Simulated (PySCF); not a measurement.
C₂H₉ClSi₃, SMILES C[Si@@H]1C[SiH2][Si@@H]1Cl.

Coordinates come from a r2SCAN-D4/def2-SVP optimisation. The structure was generated by enumeration; whether it is a known compound was not checked.

Two levels are set side by side: PBE/def2-TZVP (PySCF) and PBE0/def2-TZVP (PySCF). Same geometry, gas phase. Differences are taken from unrounded values.

```csv
quantity,PBE0
orbital gap (eV),6.02
highest occupied level (eV),-7.01
lowest empty level (eV),-0.99
dipole moment (D),2.07
```

Problem. What does PBE give, and how far is it from PBE0? (The exact figures need the calculation; the answer reports its results.)

Solution. 
```tsv
quantity	PBE	PBE minus PBE0
orbital gap (eV)	4.16	-1.86
highest occupied level (eV)	-5.98	1.03
lowest empty level (eV)	-1.82	-0.83
dipole moment (D)	2.00	-0.07
```

PBE's occupied levels lie high since its potential decays too fast outside the molecule; exact exchange lowers them and widens the gap. Differences between two approximate levels are no errors against the true value.

Rough cost on one machine, each run with all the roots and properties that it gave: PBE0 against PBE within a factor of 2.
